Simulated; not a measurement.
Coupled-cluster diagnostics for (KH)4 cube (K4H4).

Geometry of the singlet (PBE0-D4/def2-SVP):

Cartesian coordinates in Å:
```
K -1.482 -0.027 -1.773
H 0.818 1.224 -1.670
K 2.027 -0.878 -0.677
H -0.293 -2.096 -0.691
K -0.849 -1.271 1.733
H -1.953 0.846 0.653
K 0.304 2.176 0.717
H 1.428 0.026 1.708
```

Correlated methods freeze 20 core orbitals; core or outer-core shells of K are correlated, in sets that lack core-valence functions.

(1) Estimate the CCSD(T) correlation energy, the shares of MP2 and (T), T1 and the reference's ⟨S²⟩ for: charge 0, singlet, own geometry in def2-TZVPP; and the rough time on 4 threads of Arm Neoverse V1 on a shared host.

Results:

(1) 
```
                          state       basis  correlation (eV)  MP2 share (%)  (T) share (%)     T1  ⟨S²⟩ (pure)  wall time
charge 0, singlet, own geometry  def2-TZVPP           -22.558           89.8            1.3  0.007  0.00 (0.00)       76 s
```
Customary marks for T1 are 0.02 (closed shells), 0.045 (open shells) and about 0.05 (3d metals). T1 stays under 0.02 throughout.
